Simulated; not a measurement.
```yaml
crystal:
  periodic: [false, false, false]
  atoms:
    - {symbol: C, position_ang: [1.817629, -0.736036, 1.441032]}
    - {symbol: Se, position_ang: [1.595899, -0.839423, -0.551463]}
    - {symbol: Hf, position_ang: [0.518366, 1.120667, -0.807041]}
    - {symbol: Cl, position_ang: [0.189664, 1.080461, -3.186775]}
    - {symbol: Cl, position_ang: [1.702292, 2.712076, 0.032021]}
    - {symbol: Se, position_ang: [-1.291579, 1.133357, 0.238139]}
    - {symbol: C, position_ang: [-2.066179, -0.272013, -0.727061]}
    - {symbol: H, position_ang: [0.784821, -0.565545, 1.694663]}
    - {symbol: H, position_ang: [2.039210, -1.586051, 1.649375]}
    - {symbol: H, position_ang: [2.124472, 0.246944, 1.741010]}
    - {symbol: H, position_ang: [-2.508965, -0.345961, -1.674680]}
    - {symbol: H, position_ang: [-2.982454, -0.605185, -0.050496]}
    - {symbol: H, position_ang: [-1.632897, -1.096056, -0.343763]}
basis:
  gaussian: {orbitals: x2c-TZVPPall}
magnetization: {spin_polarized: true, initial_magnetization: 0}
hamiltonian: {xc: {name: revPBE0}}
accuracy: high
relax: {f_tol: 0.0001, max_steps: 1}
```

```sh
$ dft run in.yaml --threads 4 --pin off --events-out ev --progress --plain --max-ram 66560MiB --backend cuda --devices 0, --max-vram 37GiB
```

It prints (some lines left out):

```
Functional definition: revPBE0
7609 factors; integrals over basis functions are off by at most 4.5e-9 eV
mean field evaluation 1: about -569876.1331 eV, gradient 4.7e1 eV
mean field evaluation 2: about -569870.8271 eV, gradient 5.4e1 eV
mean field evaluation 4: about -569885.3903 eV, gradient 4.3e0 eV
mean field evaluation 8: about -569885.6703 eV, gradient 7.2e-1 eV
mean field evaluation 16: about -569885.6731 eV, gradient 4.2e-4 eV
mean field -569885.67308260 eV, -20942.9122034025 hartree, gradient 7.7e-8 eV, S^2 0.000000; 0 other end points of the search recorded, 0 dependent functions left out
reference -569885.67308862 eV, -20942.9122036236 hartree; 96, 96 occupied and 327, 327 virtual orbitals, 7609 factors
relax step   1: F+E_penalty+E_count = -569885.67308260 eV  Δ(F+E_penalty+E_count) = +0.000e0 eV  max|allowed force component| = 1.050e1 eV/Å  Δτ_max = 0.0000 Å  (42 SCF iters, accepted)
Error: geometry relaxation did not converge after 1 steps: max|allowed force component| = 1.05e1 eV/Å (threshold 1.0e-4). Raise `relax.max_steps` over both its present limit and 1, loosen `relax.f_tol`, or start from a geometry closer to equilibrium. Where this run's directory can be resumed (`checkpoint.write`), a resume goes on for up to `relax.max_steps` more
```

Problem. What is wrong with this run?

Solution. The relaxation is allowed too few steps for its threshold. The calculation stopped without meeting its thresholds.

The run that failed lasted 54 s of wall time on one NVIDIA H100 GPU, with 4 threads of AMD EPYC 7R13. The host and GPU were shared, and the program was a development build.
